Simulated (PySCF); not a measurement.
Geometry:
| atom | x (Å) | y (Å) | z (Å) |
| --- | --- | --- | --- |
| O1 | 2.861 | 0.963 | -0.656 |
| C2 | 2.191 | 0.035 | -0.226 |
| O3 | 2.504 | -1.095 | 0.188 |
| C4 | 0.649 | 0.177 | -0.134 |
| N5 | -0.240 | 1.071 | -0.399 |
| C6 | -1.466 | 0.606 | -0.099 |
| F7 | -2.540 | 1.404 | -0.309 |
| C8 | -1.554 | -0.653 | 0.403 |
| S9 | 0.039 | -1.318 | 0.512 |
| H10 | -2.434 | -1.187 | 0.697 |

Total charge -1.

Geometry: GFN2-xTB; GIAO shifts from PySCF 2.14, gas phase, non-relativistic, averaged over equivalent atoms.

At OLYP/6-31G (87 basis functions, about 50 core-seconds):
| atoms | δ (ppm) |
| --- | --- |
| O1/O3 | 291.9 |
| C4 | 170.4 |
| C6 | 148.0 |
| C2 | 140.8 |
| C8 | 96.8 |
| N5 | 260.3 |
| F7 | -135.3 |
| H10 | 5.27 |

δ = σ(ref) − σ, references computed at the same level: $^{17}$O (σref 312.62) vs H2O; $^{13}$C (σref 196.94) and $^{1}$H (σref 33.11) against TMS; $^{15}$N (σref 257.19) against NH3; CFCl3 for $^{19}$F (σref 141.73).

**Question.** Estimate the result of repeating the calculation with PBE0/pcSseg-1.

**Answer.** 
```json
{"atoms": "O1/O3", "δ at PBE0/pcSseg-1": "324.9", "change": "+33.0"}
{"atoms": "C4", "δ at PBE0/pcSseg-1": "192.5", "change": "+22.1"}
{"atoms": "C6", "δ at PBE0/pcSseg-1": "167.0", "change": "+19.0"}
{"atoms": "C2", "δ at PBE0/pcSseg-1": "160.8", "change": "+20.0"}
{"atoms": "C8", "δ at PBE0/pcSseg-1": "103.6", "change": "+6.8"}
{"atoms": "N5", "δ at PBE0/pcSseg-1": "315.3", "change": "+55.0"}
{"atoms": "F7", "δ at PBE0/pcSseg-1": "-111.7", "change": "+23.6"}
{"atoms": "H10", "δ at PBE0/pcSseg-1": "5.52", "change": "+0.25"}
```

References, each an isolated molecule treated in the same way: H2O for $^{17}$O (σref 336.08); $^{13}$C (σref 186.93), $^{1}$H (σref 31.72) vs TMS; $^{15}$N (σref 267.73) vs NH3; $^{19}$F (σref 170.95) vs CFCl3.

The largest change is at N5 (pyridine-type nitrogen of an azole). Cost: 165 basis functions, roughly 60 core-seconds. The order of the carbon signals is the same at both levels.

Unscaled 19F shifts against computed CFCl3 carry errors that often reach 10 to 50 ppm. Unscaled 17O shifts of doubly bonded oxygen tend to come out too high, by tens of ppm or more. Experimental scales use liquid or dissolved standards, which lie at an offset from isolated NH3 (liquid NH3: subtract about 20 ppm) and H2O (liquid H2O: subtract about 36 ppm). Unscaled 15N shifts of sp2 nitrogen come out 20 to 40 ppm too high even then.
